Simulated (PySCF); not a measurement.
Orbital gap (eV) of eight silicon and germanium compounds: PBE beside ωB97X, computed with PySCF for isolated molecules in the bases named; differences from unrounded values. The eight are the first of their class met in an unordered collection, after screening for sound electronic states; none was chosen by its value. Each molecule has one DFT geometry for both levels.

```
molecule                                       basis  ωB97X   PBE  difference
-----------------------------------------  ---------  -----  ----  ----------
C2H7GeN, SMILES C=[CH][GeH2][NH2]          def2-TZVP  11.26  4.32       -6.93
C₂H₄F₂Si₂, SMILES C#C[Si@H](F)[SiH2]F      def2-TZVP  11.20  4.72       -6.48
CH₅N₃OSi, SMILES N[SiH](N)OC#N             def2-TZVP  13.10  6.29       -6.81
C3H8OSi, SMILES C[SiH2]CC=O                def2-TZVP  11.61  3.98       -7.64
CH8FNOSi2, SMILES N[SiH2][Si@@H](O)CF      def2-TZVP  10.71  4.19       -6.52
CH₂F₄Si, SMILES F[SiH2]C(F)(F)F            def2-TZVP  13.75  6.64       -7.12
C₃H₁₀ClNSi, SMILES [Si@H]([C@H](N)C)(Cl)C  def2-TZVP  11.95  5.26       -6.70
C4H7ClSi, SMILES [SiH3][C@@H]1C=C(Cl)C1    def2-TZVP  11.29  4.81       -6.49
```

PBE lies below ωB97X in 8 and above it in 0 of the eight; the mean signed difference is -6.84 and the largest -7.64 eV.
